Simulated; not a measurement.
Md42+, 59 electrons, occupied as [Kr] 4d10 4f13. Method: scalar-relativistic Kohn-Sham, PBEsol, spin-polarised, spherical densities, finite nucleus; open shells are filled with parallel spins first (spin-orbit coupling, left out, can overturn this in heavy ions); Fermi nuclear charge, rms radius 5.89 fm (estimated from 0.836 A^(1/3) + 0.57 fm); computed with a radial shooting solver on a logarithmic mesh with Libxc functionals.

Normalised radial functions P(r) = r R(r), r in bohr:

r,4p up,4d down
0.000803,0.0118,0.0001
0.001021,0.0172,0.0001
0.001298,0.0250,0.0002
0.00165,0.0363,0.0004
0.002097,0.0525,0.0007
0.002666,0.0758,0.0013
0.003417,0.1100,0.0024
0.004343,0.1565,0.0045
0.005521,0.2204,0.0084
0.007019,0.3058,0.0155
0.008923,0.4158,0.0283
0.01134,0.5495,0.0511
0.01442,0.6985,0.0906
0.01833,0.8404,0.1568
0.0233,0.9333,0.2630
0.02963,0.9140,0.4230
0.03766,0.7094,0.6434
0.04788,0.2716,0.9092
0.06086,-0.3615,1.1618
0.07737,-1.0031,1.2841
0.09836,-1.3211,1.1167
0.125,-0.9878,0.5372
0.1602,0.0789,-0.4415
0.2037,1.3473,-1.4391
0.259,2.1210,-2.0292
0.3292,2.0029,-1.9409
0.4185,1.2686,-1.3273
0.532,0.5306,-0.6315
0.6763,0.1369,-0.1953
0.8597,0.0195,-0.0353

4p up: eigenvalue -2919.9 eV, 2 radial nodes at r = 0.0534, 0.158 bohr, <r> = 0.294 bohr, 90 % of the charge inside 0.422 bohr. 4d down: eigenvalue -2475.3 eV, 1 radial node at r = 0.144 bohr, <r> = 0.300 bohr, 90 % of the charge inside 0.439 bohr.

Run time: the run behind this needed 0.2 s of wall time on one thread (processor not recorded).
